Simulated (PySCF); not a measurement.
What settings do to a single point of At(CH3)I2

The sound run of At(CH3)I2 (singlet) uses PySCF 2.14.0, RKS BP86, At def2-SVP with ECP60, C def2-SVP, H def2-SVP, I def2-SVP with ECP28; non-relativistic Hamiltonian with scalar-relativistic core potentials where named; density fitting; no spin-orbit coupling, grid (50, 194), threshold 1e-8 Eh and 55 cycles, at the relaxed geometry:

```xyz
7

At    0.1463    0.0000   -0.1515
C     2.4423    0.0000   -0.2807
H     2.6855    0.0000   -1.3564
H     2.7453    0.9269    0.2367
H     2.7453   -0.9269    0.2367
I     0.0866    3.0215   -0.1499
I     0.0866   -3.0215   -0.1499
```

There At1 has a Mulliken charge of 0.40 e and the dipole about the centre of mass is 2.08 D. Each run below changes one thing and starts from free metal ions and neutral atoms unless it says otherwise; with 55 cycles, smearing, a level shift and second-order steps follow where DIIS fails, and their cycles count. Energy shifts count from the sound run.

| change | outcome | cycles | energy shift (eV) | largest force component (eV/Å) | charge on At1 (e) | dipole about the centre of mass (D) |
| --- | --- | --- | --- | --- | --- | --- |
| threshold 1e-06 | converged | 8 | 0.0000 | 0.01 | 0.40 | 2.08 |
| I7 put 0.8 Å from At1, limit 72 cycles | not converged | 72 | – | – | – | – |
| grid (99, 590) | converged | 10 | -0.0027 | 0.01 | 0.40 | 2.08 |
| start from a density of up to 30 smeared cycles (not counted) | converged | 8 | 0.0000 | 0.01 | 0.40 | 2.08 |

How does the run with this change end: charge changed by -3, spin kept, limit 84 cycles?

outcome refused.

Forces carry noise of the integration grid, about 0.01 to 0.03 eV/Å.

Cost: 6 of the runs behind this (PySCF; inputs of 7 atoms; 1 unconverged or failed) lasted 4.8 to 92 s of wall time each (median 11 s), on 2 threads of Arm Neoverse V2. The hosts were shared with other jobs.
